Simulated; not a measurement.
C₇H₇, charge +1, singlet, at a GFN2-xTB geometry (a state made from the parent by changing its charge); BCCD(T)/6-31G run with an electronic-structure code.

Here is a job for the program.
Input:
```yaml
crystal:
  periodic: [false, false, false]
  atoms:
    - {symbol: C, position_ang: [2.30568446, -0.18865821, 0.13656519]}
    - {symbol: C, position_ang: [0.81824653, -0.06151433, 0.05191609]}
    - {symbol: C, position_ang: [0.21688631, 1.18866724, -0.00318613]}
    - {symbol: C, position_ang: [-1.18860959, 1.34119294, -0.08926102]}
    - {symbol: C, position_ang: [-1.73139022, 0.13989875, -0.10564639]}
    - {symbol: C, position_ang: [-1.38516625, -1.13397187, -0.06419041]}
    - {symbol: C, position_ang: [0.02335585, -1.20311481, 0.02106662]}
    - {symbol: H, position_ang: [2.69063443, -0.63797570, -0.77785743]}
    - {symbol: H, position_ang: [2.77990310, 0.77774649, 0.27219905]}
    - {symbol: H, position_ang: [2.58491984, -0.83776798, 0.96362105]}
    - {symbol: H, position_ang: [0.79345558, 2.10312363, 0.01662329]}
    - {symbol: H, position_ang: [-1.65430724, 2.30984961, -0.13117355]}
    - {symbol: H, position_ang: [-2.00156267, -2.01517283, -0.08769711]}
    - {symbol: H, position_ang: [0.45291422, -2.19480151, 0.06070089]}
basis:
  gaussian:
    orbitals: 6-31G
total_charge: 1
magnetization: {spin_polarized: false}
correlation: {method: bccd_t}
```

The log (banner, timings and long lists left out):

```
Functional definition: HF
1113 factors; integrals over basis functions are off by at most 2.3e-4 eV
mean field evaluation 1: about -7307.4960 eV, gradient 3.6e1 eV
mean field evaluation 2: about -7307.5071 eV, gradient 3.6e1 eV
mean field evaluation 4: about -7311.4707 eV, gradient 5.6e0 eV
mean field evaluation 8: about -7311.6039 eV, gradient 2.7e-4 eV
mean field evaluation 16: about -7311.4630 eV, gradient 5.6e0 eV
mean field evaluation 32: about -7305.8697 eV, gradient 2.4e-1 eV
mean field -7311.60346223 eV, -268.6964712542 hartree, gradient 1.3e-6 eV, S^2 0.000000; 1 other end points of the search recorded, 0 dependent functions left out; unrestricted orbitals would lower it
7 core orbitals not correlated
reference -7311.60346223 eV, -268.6964712542 hartree; 17, 17 occupied and 53, 53 virtual orbitals, 1113 factors
second order -16.12703253 eV of doubles, -0.00000000 eV of singles
cycle   1  -16.65970452 eV  change   -5.3e-1 eV  update   1.3e-1
cycle   2  -17.28165084 eV  change   -6.2e-1 eV  update   4.8e-2
cycle   3  -17.48004046 eV  change   -2.0e-1 eV  update   3.2e-2
cycle   4  -17.49255620 eV  change   -1.3e-2 eV  update   1.2e-2
cycle   5  -17.48202850 eV  change    1.1e-2 eV  update   6.0e-3
cycle   6  -17.47836192 eV  change    3.7e-3 eV  update   2.3e-3
cycle   7  -17.47596183 eV  change    2.4e-3 eV  update   9.7e-4
cycle   8  -17.47561639 eV  change    3.5e-4 eV  update   3.8e-4
cycle   9  -17.47556743 eV  change    4.9e-5 eV  update   1.7e-4
cycle  10  -17.47553246 eV  change    3.5e-5 eV  update   6.7e-5
cycle  11  -17.47549696 eV  change    3.6e-5 eV  update   2.9e-5
perturbative correction -0.79056449 eV, -0.0290527090 hartree
Total energy: -7329.86952368 eV, -269.3677366311 hartree
```
